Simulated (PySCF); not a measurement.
# Finite-field polarisability of P²⁺ (phosphorus, charge +2)

[Ne] 3s2 3p1, 2P determinant. Computed with PySCF 2.14 in aug-cc-pVDZ-DK, with scalar relativity by spin-free X2C-1e. Frozen: [Ne]. Energy changes in a uniform field (μhartree):

```csv
axis,F (au),HF,MP2,CCSD,CCSD(T)
x,0.0045,-98.226,-94.267,-92.104,-92.041
x,0.009,-392.917,-377.087,-368.435,-368.183
y,0.0047,-99.712,-96.164,-93.336,-93.275
y,0.0094,-398.924,-384.739,-373.431,-373.186
```

By symmetry the remaining axis equals x.

(1) Derive α along x at CCSD(T) from the two fields.

(2) And the mean polarisability at each level?

A double-zeta set is small for polarisabilities.

Answers

(1) With ΔE = −αF²/2 − γF⁴/24, α = −(16 ΔE(F) − ΔE(2F))/(6F²) = 9.090 bohr³.

(2) The components xx, yy, zz at CCSD(T) are 9.090, 8.444, 9.090, the third axis being equal by symmetry to one of the two computed. Means: HF 9.477, MP2 9.109, CCSD 8.881, CCSD(T) 8.875 bohr³.
